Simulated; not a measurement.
(Me2In-mu-NHMe)2 (C6H20In2N2). Total charge 0; triplet. Geometry PBE-D4/def2-SVP, that of the neutral singlet; atoms count from 1.

```xyz
30

In    0.156    1.692   -0.004
C     0.481    2.760    1.875
C    -0.044    2.266   -2.100
N    -1.485    0.182    0.421
C    -2.573    0.074   -0.560
In   -0.073   -1.587    0.603
C     0.172   -1.951    2.744
C    -0.421   -2.835   -1.154
N     1.550   -0.100    0.047
C     2.335   -0.376   -1.163
H     0.516    2.032    2.711
H    -0.338    3.480    2.070
H     1.438    3.319    1.855
H    -0.892    2.966   -2.241
H     0.878    2.760   -2.464
H    -0.227    1.365   -2.718
H    -1.888    0.384    1.347
H    -2.155   -0.149   -1.563
H    -3.292   -0.744   -0.324
H    -3.163    1.013   -0.660
H     0.328   -0.986    3.267
H     1.048   -2.602    2.938
H    -0.725   -2.442    3.172
H    -1.408   -3.334   -1.091
H    -0.402   -2.207   -2.067
H     0.359   -3.616   -1.249
H     2.191    0.002    0.847
H     2.923   -1.321   -1.094
H     3.051    0.440   -1.413
H     1.659   -0.485   -2.035
```

In the def2 sets In takes a core potential; there is no spin–orbit coupling. Single mean-field runs in def2-TZVP are fitted with def2-universal-jkfit. At PBE0-D4/def2-TZVP a singlet of charge 0 lies 5.09 eV below the triplet at the same geometry.

(1) Estimate the Mulliken populations of the heavy atoms from the PBE0/def2-TZVP orbitals of the program.

(2) Where does the spin sit?

(3) And the Mayer bond orders between bonded heavy atoms (over 0.3)?

Answers

(1) 
| atom | charge (e) | spin (α − β) |
| --- | --- | --- |
| In1 | 0.51 | 0.41 |
| C2 | -0.60 | 0.06 |
| C3 | -0.63 | 0.01 |
| N4 | -0.65 | 0.06 |
| C5 | -0.28 | 0.00 |
| In6 | 0.51 | 0.41 |
| C7 | -0.60 | 0.06 |
| C8 | -0.63 | 0.01 |
| N9 | -0.19 | 0.50 |
| C10 | -0.23 | -0.08 |
Mulliken values and Mayer orders depend strongly on the basis.

(2) Summed by element: In 0.81, C 0.05, N 0.56, H 0.58, of 2 unpaired in all. Largest on single atoms: N9 0.50, In6 0.41, In1 0.41.

(3) In1–C2 0.76 (2.19 Å); In1–C3 0.77 (2.18 Å); In1–N4 0.47 (2.27 Å); In1–In6 0.36 (3.34 Å); N4–C5 0.99 (1.47 Å); N4–In6 0.47 (2.27 Å); In6–C7 0.76 (2.19 Å); In6–C8 0.77 (2.18 Å); N9–C10 1.05 (1.47 Å).
